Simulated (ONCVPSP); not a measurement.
## californium, ONCV: configuration errors across variants

* Element: Cf
* Generator: ONCVPSP 4.0.1
* Type: optimised norm-conserving Vanderbilt (ONCV)
* Functional: PBEsol
* Relativity: scalar-relativistic
* Frozen core: [Xe] 4f14 5d10
* Valence charge: 20
* Reference configuration: 5f10 6s2 6p6 7s1 7p1
* Partial waves: 6s+7s: rc 2.15 bohr, ncon 3, nbas 6, qcut 4.8 1/bohr, 3 projectors, debl 1.3 Ha; 6p+7p: rc 2.40 bohr, ncon 3, nbas 6, qcut 5.5 1/bohr, 2 projectors; d scattering state at 0.32 Ha: rc 2.40 bohr, ncon 4, nbas 7, qcut 3.9 1/bohr, 3 projectors, debl 3 Ha; 5f: rc 1.15 bohr, ncon 4, nbas 9, qcut 10.6 1/bohr, local
* Local potential: the f channel
* Core correction: none

In the d channel the program set the typed energies aside and used 0.050, 3.050, 6.050 Ha.

All-electron excitation energies from the reference (eV): (1) 5f10 6s2 6p6 7s2 7p0 -3.294; (2) 5f10 6s2 6p6 7s1 7p0 3.322; (3) 5f10 6s2 6p6 7s0 7p0 15.564; (4) 5f9 6s2 6p6 6d1 7s1 7p0 9.057.

A true bound ghost makes a file unfit for plane-wave use even where its test errors are small: the radial tests pick states by their node count and pass the ghost by.

Errors AE − PS in meV (a dash: test not solved or not reliable):

```csv
change,(1),(2),(3),(4),bound ghosts,GHOST(+) flags above zero
base,+2.8,-2.3,-9.9,+36,"s, p","s, d"
"f: nproj 1; local potential polynomial inside 0.85 bohr (lpopt 2, dvloc0 6 Ha)",+2.9,-2.3,-9.8,+58,none,"s, p, d"
d: qcut 3.1,+2.8,-2.3,-9.9,+28,"s, p","s, d"
s: qcut 6.6; p: qcut 7.6; d: qcut 5.4; f: qcut 14.6,+2.8,-2.3,-11,+19,"s, p",d
```

(1) Give the same row for: d: qcut 2.3.

## Answers

(1) +2.8, -2.3, -9.9, +20; bound ghosts: s, p; GHOST(+) flags above zero: s, d.

Run times: 5 timed runs behind this took 6.5 to 7.4 s of wall time each (median 7.1 s), on one thread (processor not recorded).
